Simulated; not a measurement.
The numbers below are computed, except where a source is named.
Neutral selenium, 34 electrons, occupied as [Ar] 3d10 4s2 4p4.

Code: a radial shooting solver on a logarithmic mesh with Libxc functionals. Model: Dirac Kohn-Sham, LDA (Slater exchange, Perdew-Wang correlation), spin-unpolarised, spherical densities, finite nucleus; open shells fill j = l - 1/2 first; Fermi nuclear charge, rms radius 4.14 fm.

Energy parts (hartree):
| part | energy |
|---|---|
| total | -2426.92849 |
| kinetic | 2484.19285 |
| electron-nucleus | -5863.24086 |
| Hartree | 1036.79596 |
| exchange-correlation | -84.67644 |

Orbitals (lengths in bohr, moments of r in powers of bohr; <r^-3> diverges for s and p1/2):
| orbital | occ. | eigenvalue (hartree) | <r^-3> | <1/r> |
|---|---|---|---|---|
| 1s1/2 | 2 | -458.6021 | - | 34.51 |
| 2s1/2 | 2 | -58.94065 | - | 7.672 |
| 2p1/2 | 2 | -52.92877 | - | 7.645 |
| 2p3/2 | 4 | -51.39719 | 1176 | 7.409 |
| 3s1/2 | 2 | -7.80853 | - | 2.496 |
| 3p1/2 | 2 | -5.75217 | - | 2.378 |
| 3p3/2 | 4 | -5.53593 | 167.4 | 2.321 |
| 3d3/2 | 4 | -1.97729 | 20.43 | 2.041 |
| 3d5/2 | 6 | -1.94435 | 19.79 | 2.025 |
| 4s1/2 | 2 | -0.64014 | - | 0.7435 |
| 4p1/2 | 2 | -0.25252 | - | 0.5856 |
| 4p3/2 | 2 | -0.23834 | 10.97 | 0.5712 |
| 5s1/2 | 0 | -0.01670 | - | 0.1822 |

The highest occupied level is 4p3/2 at -6.486 eV. The electron density at the nucleus is 3.956e+04 e/bohr^3. Summed over all electrons, <r^2> = 40.79 bohr^2, which gives a Langevin (diamagnetic) susceptibility term of -32.3 x 10^-6 cm^3/mol.

Run time: the run behind this took 0.1 s of wall time on one thread (processor not recorded).
